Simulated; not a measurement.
Coupled-cluster diagnostics for [CuI2]- (CuI2⁻).

Geometry of the singlet (r2SCAN-D4/def2-TZVPD):

```
atom    x (Å)    y (Å)    z (Å)
 Cu1   0.0001   0.0001  -0.0002
  I2  -1.1060   0.7205   2.0423
  I3   1.1059  -0.7206  -2.0422
```

In the def2 sets I takes a core potential; there is no spin–orbit coupling. Correlated methods freeze 17 core orbitals; core or outer-core shells of I are correlated, in sets that lack core-valence functions.

(1) Estimate the CCSD(T) correlation energy, the shares of MP2 and (T), T1 and the reference's ⟨S²⟩ for: charge -1, singlet, own geometry in def2-TZVPPD; and the rough time on 4 threads of Intel Xeon Platinum 8559C on a shared host.

## Answers

(1) 
```
                           state        basis  correlation (eV)  MP2 share (%)  (T) share (%)     T1  ⟨S²⟩ (pure)  wall time
charge -1, singlet, own geometry  def2-TZVPPD           -39.009          106.2            2.9  0.016  0.00 (0.00)       26 s
```
Customary marks for T1 are 0.02 (closed shells), 0.045 (open shells) and about 0.05 (3d metals). T1 stays under 0.02 throughout.
